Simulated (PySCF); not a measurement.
An unknown is described by computed data only.

Elements present: C, Cl, H and Si. Monoisotopic mass: 120.0162 u.

- 13C NMR: chemical shifts (computed TMS as zero) by class: 23.1 (2 C), 22.3 (1 C), 21.4 (1 C) ppm [GIAO PBE0/pcSseg-1]
- NMR, other nuclei: isotropic shieldings of nuclei other than C and H, by class: 361 (1 Si), 1017 (1 Cl) ppm [GIAO PBE0/pcSseg-1]
- Rotational structure: rotational constants A, B, C: 5.806, 1.154, 1.028 GHz [GFN2-xTB]
- Dipole: 2.03 D [PBE0/pcSseg-1]
- 1H NMR: chemical shifts (computed TMS as zero) by class: 4.96 (2 H), 2.38 (1 H), 2.34 (1 H), 2.21 (2 H), 2.07 (1 H), 2.01 (2 H) ppm [GIAO PBE0/pcSseg-1]

The electronic properties come from PySCF, for the isolated species, density fitting. Levels stand in brackets. The structure is a single GFN2-xTB conformer in the gas phase; no vibrational or solvent corrections. Each NMR value is the plain mean over a class of atoms that symmetry, rotation or inversion makes alike.

**Question.** Which formula fits the mass and the elements?

**Answer.** C4H9ClSi (calculated 120.0162). No other formula that holds each of these elements comes within 0.0003 u with a fitting electron parity and a possible valence count.

**Question.** Give a SMILES that accounts for the data.

**Answer.** Numbering: `[Cl:1][SiH2:2][CH:3]1[CH2:4][CH2:5][CH2:6]1`. Its formula, C4H9ClSi, gives 1 degree of unsaturation: 1 ring and 0 π bonds in the structure found. 4 carbons fall into 3 classes; from least to most shielded: four-membered-ring carbon [C4/C6] (23.1 ppm, 2 C, up to 3.5 ppm apart in this geometry), ring sp3 carbon bound to silicon [C3] (22.3 ppm), four-membered-ring carbon [C5] (21.4 ppm). Hydrogen classes from least to most shielded: 2 H on a chlorine-bound silicon, Si2 (4.96 ppm), 1 H on an sp3 carbon bound to silicon, C3 (2.38 ppm), 1 H on a four-membered-ring carbon, C5 (2.34 ppm), 2 H on 2 four-membered-ring carbons, C4/C6 (2.21 ppm), 1 H on a four-membered-ring carbon, C5 (2.07 ppm), 2 H on 2 four-membered-ring carbons, C4/C6 (2.01 ppm). The other shieldings belong to: 361 ppm, chlorine-bound silicon [Si2]; 1017 ppm, silicon-bound chlorine [Cl1]. The optimised geometry has point group C1 and is an asymmetric top. Structure: `Cl[SiH2]C1CCC1`. Computed isomers that give other values at the same levels: `C=C[SiH2][C@H](C)Cl` (13C chemical shifts (computed TMS as zero) by class: 146.5 (1 C), 137.6 (1 C), 46.3 (1 C), 23.8 (1 C) ppm); `C=C(C)C[SiH2]Cl` (13C chemical shifts (computed TMS as zero) by class: 147.8 (1 C), 117.9 (1 C), 33.0 (1 C), 27.5 (1 C) ppm); `[SiH3][C@H]1C[C@H](Cl)C1` (13C chemical shifts (computed TMS as zero) by class: 55.8 (1 C), 38.5 (2 C), 8.0 (1 C) ppm). The assignments are read from this structure; whether some other isomer fits the data as well wasn't checked.

Shape of the structure used: `[Cl:1][SiH2:2][CH:3]1[CH2:4][CH2:5][CH2:6]1`: Cl1–Si2–C3–C4 -174°.

Run times: 4 timed runs behind this (PBE0/pcSseg-1 NMR shielding; inputs of 15 atoms) needed 18 to 34 s of wall time each, on one thread of Arm Neoverse V1 or Arm Neoverse V2 (where recorded). Some hosts were shared with other jobs.
